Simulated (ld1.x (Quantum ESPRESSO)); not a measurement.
**Building the PAW potential for americium (PBEsol, scalar-relativistic).**

Input for ld1.x (Quantum ESPRESSO) 7.5:

```
&input
   title='Am', zed=95., rel=1, dft='PBESOL', iswitch=3,
   config='[Rn] 5f7 6d0 7s2 7p0',
   nld=4, rlderiv=4.00, eminld=-6.0, emaxld=5.0, deld=0.02
 /
 &inputp
   pseudotype=3, lpaw=.true., tm=.true., lloc=-1, rcloc=2.25,
   nlcc=.false.,
   which_augfun='PSQ', rmatch_augfun=1.40,
   file_pseudopw='Am.UPF', file_wfcaegen='ae.wfc', file_wfcncgen='nc.wfc', file_beta='beta', file_chi='chi', file_wfcusgen='us.wfc'
 /
8
6S  1  0   2.00   0.00  2.35  2.60  0.0
7S  2  0   2.00   0.00  2.35  2.60  0.0
6P  2  1   6.00   0.00  3.25  3.70  0.0
7P  3  1   0.00   0.00  3.25  3.70  0.0
6D  3  2   0.00   0.00  2.40  2.90  0.0
6D  3  2   0.00   0.25  2.40  2.90  0.0
5F  4  3   7.00   0.00  1.60  1.70  0.0
5F  4  3   0.00   0.60  1.60  1.70  0.0
 &test
   configts(1)='5f7 6s2 6p6 6d0 7s2 7p0'
 /
```

Command:

```bash
ld1.x < Am.in > Am.out
```

The program printed (shortened: banner, matrices, multipoles, cross overlaps and the repeated all-electron block are left out):

```
[... start of the log left out ...]

     ------------------------ End of All-electron run ------------------------

     --------------------- Generating PAW atomic setup --------------------

      Generating local potential from pseudized AE potential:
      Matching radius rcloc =   2.2500

      Local pseudo, rcloc= 2.273 Estimated cut-off energy=     4.90 Ry

      Computing core charge for PAW:

       r > 0.98 : true rho core
       r < 0.98 : rho core = a sin(br)/r    a=  33.39  b=   2.68

      Integrated core pseudo-charge :  16.35
      Wfc-us  6S rcutus= 2.576  Estimated cut-off energy=     8.73 Ry
      Wfc-us  7S rcutus= 2.576  Estimated cut-off energy=    17.67 Ry
      Wfc-us  6P rcutus= 3.655  Estimated cut-off energy=     6.73 Ry
      Wfc-us  7P rcutus= 3.655  Estimated cut-off energy=    12.56 Ry
      Wfc-us  6D rcutus= 2.919  Estimated cut-off energy=    13.19 Ry
      Wfc-us  6D rcutus= 2.919  Estimated cut-off energy=    14.15 Ry
      Wfc-us  5F rcutus= 1.684  Estimated cut-off energy=    55.84 Ry
      Wfc-us  5F rcutus= 1.684  Estimated cut-off energy=    63.01 Ry

     Required augmentation: PSQ   radius:    1.400000

     Q pseudized with Bessel functions
     Expected ecutrho=     295.0949 due to l1=  3   l2=  3

 %%%%%%%%%%%%%%%%%%%%%%%%%%%%%%%%%%%%%%%%%%%%%%%%%%%%%%%%%%%%%%%%%%%%%%%%%%%%%%
     Error in routine new_paw_hamiltonian (1):
     negative rho
 %%%%%%%%%%%%%%%%%%%%%%%%%%%%%%%%%%%%%%%%%%%%%%%%%%%%%%%%%%%%%%%%%%%%%%%%%%%%%%

     stopping ...
```

The run stopped because the spherical valence density built from the smooth waves and the augmentation charge turned negative at some radius.

The run took about 0.26 s on one core of a shared server CPU.
